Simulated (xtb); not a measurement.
H2BO3, charge -1, singlet, from a rough starting geometry (a state made from the parent by changing its charge); GFN2-xTB in xtb.

xtb was given this input:
```
$ xtb mol.xyz --gfn 2 --chrg -1 --opt vtight --json

# file mol.xyz
6

O      1.80218653    -0.67919822     0.03369579
B      0.63424403    -0.19866368    -0.00810390
O     -0.59959961    -1.10160414    -0.12569805
O      0.26702301     1.19148265     0.06263051
H     -1.36873964    -0.51934315     0.11673420
H     -0.72951377     1.34004218    -0.09624710
```

What the program printed (banner, timings and long lists left out):

```
   ID    Z sym.   atoms
    1    8 O      1, 3, 4
    2    5 B      2
    3    1 H      5, 6

           -------------------------------------------------
          |                Calculation Setup                |
           -------------------------------------------------

           -------------------------------------------------
          |                 G F N 2 - x T B                 |
           -------------------------------------------------

          ...................................................
          :                      SETUP                      :
          :.................................................:
          :  # basis functions                  18          :
          :  # atomic orbitals                  18          :
          :  # shells                           10          :
          :  # electrons                        24          :
          :  max. iterations                   250          :
          :  Hamiltonian                  GFN2-xTB          :
          :  restarted?                      false          :
          :  GBSA solvation                  false          :
          :  PC potential                    false          :
          :  electronic temp.          300.0000000     K    :
          :  accuracy                    1.0000000          :
          :  -> integral cutoff          0.2500000E+02      :
          :  -> integral neglect         0.1000000E-07      :
          :  -> SCF convergence          0.1000000E-05 Eh   :
          :  -> wf. convergence          0.1000000E-03 e    :
          :  Broyden damping             0.4000000          :
          :  net charge                         -1          :
          :  unpaired electrons                  0          :
          ...................................................

 iter      E             dE          RMSdq      gap      omega  full diag
   1    -14.5350728 -0.145351E+02  0.972E+00   11.12       0.0  T
   2    -14.7832678 -0.248195E+00  0.578E+00    6.63       1.0  T
   3    -14.7963689 -0.131011E-01  0.295E+00    7.97       1.0  T
   4    -14.8003564 -0.398749E-02  0.103E+00    7.18       1.0  T
   5    -14.8065121 -0.615566E-02  0.477E-01    7.80       1.0  T
   6    -14.8074501 -0.937989E-03  0.149E-01    7.68       1.0  T
   7    -14.8075558 -0.105698E-03  0.428E-02    7.60       1.0  T
   8    -14.8075663 -0.105393E-04  0.100E-02    7.62       4.1  T
   9    -14.8075662  0.649066E-07  0.688E-03    7.62       5.9  T
  10    -14.8075665 -0.252942E-06  0.118E-03    7.61      34.7  T
  11    -14.8075665  0.244311E-08  0.736E-04    7.61      55.5  T
  12    -14.8075665 -0.381551E-08  0.770E-05    7.61     530.3  T

   *** convergence criteria satisfied after 12 iterations ***

         :::::::::::::::::::::::::::::::::::::::::::::::::::::
         ::                     SUMMARY                     ::
         :::::::::::::::::::::::::::::::::::::::::::::::::::::
         :: total energy             -14.746426197050 Eh    ::
         :: gradient norm              0.078773088665 Eh/a0 ::
         :: HOMO-LUMO gap              7.614370141014 eV    ::
         ::.................................................::
         :: SCC energy               -14.807566319489 Eh    ::
         :: -> isotropic ES            0.295645093901 Eh    ::
         :: -> anisotropic ES         -0.002693850569 Eh    ::
         :: -> anisotropic XC         -0.002762469780 Eh    ::
         :: -> dispersion             -0.002241359417 Eh    ::
         :: repulsion energy           0.061140122439 Eh    ::
         :: add. restraining           0.000000000000 Eh    ::
         :: total charge              -1.000000000000 e     ::
         :::::::::::::::::::::::::::::::::::::::::::::::::::::

      -----------------------------------------------------------
     |                   =====================                   |
     |                        A N C O P T                        |
     |                   =====================                   |
     |               Approximate Normal Coordinate               |
     |                Rational Function Optimizer                |
      -----------------------------------------------------------
      -----------------------------------------------------------
     |                   =====================                   |
     |                        A N C O P T                        |
     |                   =====================                   |
     |               Approximate Normal Coordinate               |
     |                Rational Function Optimizer                |
      -----------------------------------------------------------

          ...................................................
          :                      SETUP                      :
          :.................................................:
          :   optimization level         verytight          :
          :   max. optcycles                   200          :
          :   ANC micro-cycles                  20          :
          :   degrees of freedom                12          :
          :.................................................:
          :   RF solver                   davidson          :
          :   write xtbopt.log                true          :
          :   linear?                        false          :
          :   energy convergence         0.1000000E-06 Eh   :
          :   grad. convergence          0.2000000E-03 Eh/α :
          :   maxmium RF displ.          1.0000000          :
          :   Hlow (freq-cutoff)         0.1000000E-01      :
          :   Hmax (freq-cutoff)         5.0000000          :
          :   S6 in model hess.         20.0000000          :
          ...................................................

generating ANC from exact Hessian ...
Using Lindh-Hessian (1995)
 Shifting diagonal of input Hessian by    0.0000000000000000
 Lowest  eigenvalues of input Hessian
[...]
 * total energy  :   -14.7515276 Eh     change       -0.1388054E-05 Eh
 * total energy  :   -14.7515297 Eh     change       -0.2068241E-05 Eh
 * total energy  :   -14.7515322 Eh     change       -0.2462612E-05 Eh
 * total energy  :   -14.7515346 Eh     change       -0.2417159E-05 Eh
 * total energy  :   -14.7515358 Eh     change       -0.1223130E-05 Eh
 * total energy  :   -14.7515364 Eh     change       -0.5705386E-06 Eh
 * total energy  :   -14.7515367 Eh     change       -0.2758904E-06 Eh
 * total energy  :   -14.7515369 Eh     change       -0.2332016E-06 Eh
 * total energy  :   -14.7515371 Eh     change       -0.2114752E-06 Eh
 * total energy  :   -14.7515373 Eh     change       -0.2041147E-06 Eh
 * total energy  :   -14.7515375 Eh     change       -0.1850006E-06 Eh
 * total energy  :   -14.7515376 Eh     change       -0.1462660E-06 Eh
 * total energy  :   -14.7515377 Eh     change       -0.3469777E-07 Eh
   *** GEOMETRY OPTIMIZATION CONVERGED AFTER 22 ITERATIONS ***
[...]
          :  electronic temp.          300.0000000     K    :
          :  accuracy                    1.0000000          :
          :  -> integral cutoff          0.2500000E+02      :
          :  -> integral neglect         0.1000000E-07      :
          :  -> SCF convergence          0.1000000E-05 Eh   :
          :  -> wf. convergence          0.1000000E-03 e    :
          :  Broyden damping             0.4000000          :
          :  net charge                         -1          :
          :  unpaired electrons                  0          :
          ...................................................

 iter      E             dE          RMSdq      gap      omega  full diag
   1    -14.8265654 -0.148266E+02  0.116E-04    7.73       0.0  T
   2    -14.8265654 -0.148130E-10  0.573E-05    7.73     712.8  T
   3    -14.8265654 -0.228795E-11  0.371E-05    7.73    1099.6  T

   *** convergence criteria satisfied after 3 iterations ***

         :::::::::::::::::::::::::::::::::::::::::::::::::::::
         ::                     SUMMARY                     ::
         :::::::::::::::::::::::::::::::::::::::::::::::::::::
         :: total energy             -14.751537665887 Eh    ::
         :: gradient norm              0.000043383786 Eh/a0 ::
         :: HOMO-LUMO gap              7.726770515156 eV    ::
         ::.................................................::
         :: SCC energy               -14.826565277549 Eh    ::
         :: -> isotropic ES            0.297947319876 Eh    ::
         :: -> anisotropic ES         -0.003042601236 Eh    ::
         :: -> anisotropic XC         -0.003310550289 Eh    ::
         :: -> dispersion             -0.002235930396 Eh    ::
         :: repulsion energy           0.075027611662 Eh    ::
         :: add. restraining           0.000000000000 Eh    ::
         :: total charge              -1.000000000000 e     ::
         :::::::::::::::::::::::::::::::::::::::::::::::::::::

           -------------------------------------------------
          |                Property Printout                |
           -------------------------------------------------

    * Orbital Energies and Occupations

         #    Occupation            Energy/Eh            Energy/eV
      -------------------------------------------------------------
         1        2.0000           -0.4634342             -12.6107
         2        2.0000           -0.4573606             -12.4454
         3        2.0000           -0.3859514             -10.5023
         4        2.0000           -0.3417368              -9.2991
         5        2.0000           -0.3342341              -9.0950
         6        2.0000           -0.2981705              -8.1136
         7        2.0000           -0.2576004              -7.0097
         8        2.0000           -0.2299501              -6.2573
         9        2.0000           -0.2230242              -6.0688
        10        2.0000           -0.1972241              -5.3667
        11        2.0000           -0.1619362              -4.4065
        12        2.0000           -0.1380132              -3.7555 (HOMO)
        13                          0.1459403               3.9712 (LUMO)
        14                          0.2676105               7.2821
        15                          0.3730186              10.1504
        16                          0.4235870              11.5264
        17                          0.6057287              16.4827
        18                          0.9411681              25.6105
      -------------------------------------------------------------
                  HL-Gap            0.2839536 Eh            7.7268 eV
             Fermi-level            0.0039635 Eh            0.1079 eV

     #   Z          covCN         q      C6AA      α(0)
     1   8 O        0.789    -0.716    29.182     7.241
     2   5 B        2.345     0.535    20.229     8.597
     3   8 O        1.584    -0.627    25.863     6.863
     4   8 O        1.584    -0.627    25.862     6.863
     5   1 H        0.806     0.217     1.034     1.597
     6   1 H        0.806     0.217     1.034     1.597

 Mol. C6AA /au·bohr⁶  :        480.810310
 Mol. C8AA /au·bohr⁸  :      10908.877809
 Mol. α(0) /au        :         32.756633

Wiberg/Mayer (AO) data.
largest (>0.10) Wiberg bond orders for each atom

 ---------------------------------------------------------------------------
     #   Z sym  total        # sym  WBO       # sym  WBO       # sym  WBO
 ---------------------------------------------------------------------------
     1   8 O    1.831 --     2 B    1.678
     2   5 B    3.356 --     1 O    1.678     4 O    0.836     3 O    0.836
     3   8 O    1.873 --     5 H    0.932     2 B    0.836
     4   8 O    1.873 --     6 H    0.932     2 B    0.836
     5   1 H    0.953 --     3 O    0.932
     6   1 H    0.953 --     4 O    0.932
 ---------------------------------------------------------------------------

Topologies differ in total number of bonds
Writing topology from bond orders to xtbtopo.mol

molecular dipole:
                 x           y           z       tot (Debye)
 q only:       -2.260       0.829      -0.012
   full:       -2.948       1.084      -0.017       7.983
molecular quadrupole (traceless):
                xx          xy          yy          xz          yz          zz
 q only:       -3.955       0.793      -2.005      -0.096      -0.106       5.960
  q+dip:       -4.790       0.910      -2.534      -0.120      -0.142       7.324
   full:       -4.681       0.772      -2.745      -0.119      -0.143       7.426

optimized geometry written to: xtbopt.xyz

           -------------------------------------------------
          | TOTAL ENERGY              -14.751537665887 Eh   |
          | GRADIENT NORM               0.000043383786 Eh/α |
          | HOMO-LUMO GAP               7.726770515156 eV   |
           -------------------------------------------------

normal termination of xtb
```
